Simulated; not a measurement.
The indium ion In2+, configuration [Kr] 4d10 5s1 (the NIST ground configuration).

All-electron calculation, Dirac Kohn-Sham, PBE, spin-unpolarised, spherical densities, point nucleus. Program: a radial shooting solver on a logarithmic mesh with Libxc functionals.

Energy parts (eV):
part                       energy
total                 -160065.813
kinetic                168197.259
electron-nucleus      -387605.022
Hartree                 63681.658
exchange-correlation    -4339.708

Orbitals (lengths in bohr, moments of r in powers of bohr):
orbital  occ.  eigenvalue (eV)      <r>   <1/r>
1s1/2       2        -27755.01  0.02971   51.86
2s1/2       2        -4169.860   0.1281   12.00
2p1/2       2        -3889.730   0.1085   11.98
2p3/2       4        -3678.847   0.1137   11.19
3s1/2       2        -805.9382   0.3483   4.228
3p1/2       2        -692.9153   0.3394   4.135
3p3/2       4        -654.8242   0.3505   3.942
3d3/2       4        -454.9906   0.3223   3.785
3d5/2       6        -447.1871   0.3258   3.735
4s1/2       2        -137.6340   0.8481   1.642
4p1/2       2        -100.7390   0.9010   1.523
4p3/2       4         -94.0921   0.9312   1.461
4d3/2       4         -37.0458    1.156   1.158
4d5/2       6         -36.1728    1.171   1.141
5s1/2       1         -23.6676    2.342  0.5497

The highest occupied level is 5s1/2 at -23.668 eV. For comparison, the ionisation energy in NIST's Atomic Spectra Database is 28.044 eV (measured). In exact Kohn-Sham theory the highest level is minus the ionisation energy, but local and semilocal functionals leave it too shallow, through self-interaction and a potential that decays too fast; potentials with the right tail come closer.

Beside tabulated values, note that spin-unpolarised runs miss the spin-polarisation part of the exchange energy of open shells.

Cost: the calculation behind this took 0.17 s (wall time) on one thread (processor not recorded).
